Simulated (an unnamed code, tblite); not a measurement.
Cost and result up the ladder for RuCp(CO)2(vinyl) (C₉H₈O₂Ru) (20 atoms). The state is a singlet with charge 0. Geometry: PBE0-D4/def2-SVP.

```xyz
20

Ru    0.597    0.007   -0.019
C    -1.021   -0.029    1.562
C     0.196   -0.516    2.152
C     0.568   -1.702    1.475
C    -0.417   -1.962    0.460
C    -1.398   -0.938    0.537
H    -1.578    0.854    1.871
H     0.731   -0.058    2.982
H     1.439   -2.318    1.692
H    -0.433   -2.815   -0.216
H    -2.266   -0.836   -0.111
C     2.015   -0.513   -1.092
O     2.890   -0.864   -1.748
C     1.322    1.701    0.172
O     1.751    2.756    0.310
C    -0.361    0.697   -1.716
C    -1.022    1.849   -1.867
H    -0.389   -0.008   -2.559
H    -1.051    2.627   -1.096
H    -1.574    2.068   -2.790
```

The unnamed code on 4 threads of Arm Neoverse V1 on a shared host. Times are rough, summed over both states, and most runs start from the orbitals of an earlier one. B2PLYP/def2-TZVP serves as the yardstick here, not as an exact answer. The other state is a triplet at its own geometry.

In the def2 sets Ru takes a core potential; there is no spin–orbit coupling. The xTB rows come from tblite. Correlated methods freeze 11 core orbitals; core or outer-core shells of Ru are correlated, in sets that lack core-valence functions.

Run but left out: HF/STO-3G, HF/def2-SVP, MP2/def2-SVP (triplet: ⟨S²⟩ 2.30 to 2.48, where a pure state has 2.00).

Correlated methods converge slowly with the basis.

xTB has no spin-polarisation term.

| level | functions | wall time | triplet − singlet (eV) | difference from B2PLYP/def2-TZVP (eV) | remarks |
| --- | --- | --- | --- | --- | --- |
| GFN2-xTB | 61 | – | 2.21 | -0.34 | – |
| GFN1-xTB | 69 | – | 2.13 | -0.41 | – |
| PBE-D4/def2-TZVP | 429 | 30 s | 2.30 | -0.24 | – |
| BLYP-D4/def2-TZVP | 429 | 35 s | 2.11 | -0.44 | – |
| r2SCAN-D4/def2-TZVP | 429 | 69 s | 2.23 | -0.32 | – |
| PBE0-D4/def2-TZVP (with forces) | 429 | 1.7 min | 2.38 | -0.17 | – |
| B2PLYP/def2-TZVP | 429 | 2 min | 2.54 | 0.00 | test for broken spin undecided (singlet) |
